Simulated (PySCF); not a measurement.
C₄H₈O₂. Atoms are numbered in the order given.

```xyz
14

C      2.3790    -0.3167     0.4434
O      1.0777    -0.8400     0.3311
C      0.1970     0.0118    -0.3165
C     -0.4637     1.1368     0.4583
C     -1.2384    -0.0986     0.0402
O     -2.1505    -0.0272    -1.0079
H      2.8359    -0.1335    -0.5491
H      2.9901    -1.0563     0.9805
H      2.3928     0.6368     1.0063
H      0.4169     0.2085    -1.3766
H     -0.2102     1.2399     1.5170
H     -0.6697     2.0675    -0.0778
H     -1.4642    -0.8230     0.8359
H     -2.9518     0.3980    -0.6746
```

The structure is a stationary point at B3LYP-D3(BJ)/def2-SVP. Other conformers were not sampled.

Calculation: PBE/def2-TZVP in PySCF.

Atomic charges (e):

```json
[
 {"atom": "C1", "meta-Löwdin": "-0.14", "IAO": "-0.22", "Mulliken": "-0.22"},
 {"atom": "O2", "meta-Löwdin": "-0.35", "IAO": "-0.36", "Mulliken": "-0.23"},
 {"atom": "C3", "meta-Löwdin": "0.08", "IAO": "0.05", "Mulliken": "0.05"},
 {"atom": "C4", "meta-Löwdin": "-0.31", "IAO": "-0.36", "Mulliken": "-0.24"},
 {"atom": "C5", "meta-Löwdin": "0.08", "IAO": "0.06", "Mulliken": "0.00"},
 {"atom": "O6", "meta-Löwdin": "-0.51", "IAO": "-0.53", "Mulliken": "-0.39"},
 {"atom": "H7", "meta-Löwdin": "0.10", "IAO": "0.12", "Mulliken": "0.10"},
 {"atom": "H8", "meta-Löwdin": "0.13", "IAO": "0.16", "Mulliken": "0.13"},
 {"atom": "H9", "meta-Löwdin": "0.10", "IAO": "0.12", "Mulliken": "0.11"},
 {"atom": "H10", "meta-Löwdin": "0.11", "IAO": "0.13", "Mulliken": "0.08"},
 {"atom": "H11", "meta-Löwdin": "0.13", "IAO": "0.16", "Mulliken": "0.11"},
 {"atom": "H12", "meta-Löwdin": "0.13", "IAO": "0.16", "Mulliken": "0.11"},
 {"atom": "H13", "meta-Löwdin": "0.11", "IAO": "0.14", "Mulliken": "0.09"},
 {"atom": "H14", "meta-Löwdin": "0.34", "IAO": "0.36", "Mulliken": "0.30"}
]
```

Computed Mayer and Wiberg (Löwdin basis) orders of the bonds:
| bond | Mayer | Wiberg |
|---|---|---|
| C1–O2 | 1.00 | 1.52 |
| O2–C3 | 1.10 | 1.51 |
| C3–C4 | 0.97 | 1.22 |
| C3–C5 | 0.90 | 1.22 |
| C4–C5 | 0.97 | 1.23 |
| C5–O6 | 1.18 | 1.63 |
| C1–H7 | 0.96 | 0.93 |
| C1–H8 | 0.97 | 0.93 |
| C1–H9 | 0.96 | 0.93 |
| C3–H10 | 0.95 | 0.83 |
| C4–H11 | 0.93 | 0.87 |
| C4–H12 | 0.94 | 0.87 |
| C5–H13 | 0.96 | 0.83 |
| O6–H14 | 0.90 | 1.01 |
